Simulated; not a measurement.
The numbers below are computed, except where a source is named.
The promethium ion Pm2+, 59 electrons, occupied as [Xe] 4f5. Code: a radial shooting solver on a logarithmic mesh with Libxc functionals. Model: scalar-relativistic Kohn-Sham, MS2 meta-GGA, spin-polarised, spherical densities, finite nucleus; open shells are filled with parallel spins first (spin-orbit coupling, left out, can overturn this in heavy ions); meta-GGA in the generalised Kohn-Sham scheme; Fermi nuclear charge, rms radius 4.962 fm.

Radial electron density D(r) = 4 pi r^2 rho(r):

```
   r/bohr * D(r) (the largest magnitude, 104, reaches the edge; | marks zero)
 0.002184 |     *
 0.002889 |         *
 0.003823 |             *
 0.005058 |                   *
 0.006693 |                          *
 0.008855 |                                 *
  0.01172 |                                       *
   0.0155 |                                          *
  0.02051 |                                        *
  0.02714 |                                     *
  0.03562 |                                      *
  0.04714 |                                             *
  0.06237 |                                                      *
  0.08252 |                                                      *
   0.1092 |                                            *
   0.1445 |                                          *
   0.1911 |                                                *
   0.2529 |                                         *
   0.3346 |                      *
   0.4428 |                   *
   0.5858 |                      *
   0.7751 |              *
    1.017 |       *
    1.346 |    *
    1.781 |  *
    2.357 |*
    3.118 *
    4.126 *
    5.459 *
```

D(r) has 4 maxima, at r = 0.0161, 0.0715, 0.201, 0.554 bohr, and minima at 0.0308, 0.132, 0.399 bohr, inside which lie 1.94, 11.18, 29.10 electrons.

Time and hardware: the calculation behind this took 0.22 s on one thread (processor not recorded).
